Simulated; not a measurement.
Values are calculated unless marked as measured or tabulated.
The vanadium ion V+, configuration [Ar] 3d4. Level of theory: scalar-relativistic Kohn-Sham, PBE, spin-polarised, spherical densities, point nucleus; open shells are filled with parallel spins first (a radial shooting solver on a logarithmic mesh with Libxc functionals).

Local quantities along the radius. ELF = 1/(1 + alpha^2) is the electron localisation function; alpha = (tau - tau_W)/tau_unif compares the Pauli kinetic energy density with that of the uniform gas (summed over spins). tau is taken from the large components.

| r (bohr) | ELF | alpha |
|---|---|---|
| 0.00282 | 1.000 | 0.01488 |
| 0.003613 | 1.000 | 0.01534 |
| 0.004668 | 1.000 | 0.01614 |
| 0.006029 | 1.000 | 0.01740 |
| 0.007788 | 1.000 | 0.01929 |
| 0.009981 | 1.000 | 0.02206 |
| 0.01289 | 0.999 | 0.02645 |
| 0.01665 | 0.999 | 0.03354 |
| 0.02134 | 0.998 | 0.04517 |
| 0.02757 | 0.996 | 0.06709 |
| 0.03561 | 0.988 | 0.1113 |
| 0.046 | 0.958 | 0.2098 |
| 0.05895 | 0.841 | 0.4349 |
| 0.07614 | 0.527 | 0.9468 |
| 0.09836 | 0.285 | 1.586 |
| 0.126 | 0.324 | 1.444 |
| 0.1628 | 0.597 | 0.8219 |
| 0.2103 | 0.802 | 0.4976 |
| 0.2717 | 0.834 | 0.4462 |
| 0.3482 | 0.639 | 0.7522 |
| 0.4497 | 0.184 | 2.109 |
| 0.5809 | 0.237 | 1.794 |
| 0.7444 | 0.684 | 0.6796 |
| 0.9616 | 0.809 | 0.4853 |
| 1.242 | 0.732 | 0.6056 |
| 1.605 | 0.488 | 1.024 |
| 2.056 | 0.234 | 1.809 |
| 2.656 | 0.107 | 2.883 |
| 3.431 | 0.046 | 4.566 |
| 4.397 | 0.013 | 8.570 |
| 5.68 | 0.002 | 22.41 |

On this mesh the ELF has minima near r = 0.11, 0.51 bohr, which separate the shells, and maxima near 0.24 (0.84), 0.96 (0.81).

Self-consistent cycle (total energy in hartree, residual of the potential): 1: -948.089705, 2e+00; 2: -948.670521, 1e+00; 3: -948.839975, 3e-01; 4: -948.831190, 3e-01; 5: -948.849857, 9e-02; 6: -948.852119, 4e-03; 7: -948.852120, 4e-03; 8: -948.852123, 5e-04; 9: -948.852123, 1e-04; 10: -948.852123, 4e-05; 11: -948.852123, 4e-06; 12: -948.852123, 3e-07; 13: -948.852123, 1e-08; 14: -948.852123, 6e-09; 15: -948.852123, 6e-10.

The run behind this took 0.21 s (wall time) on one thread (processor not recorded).
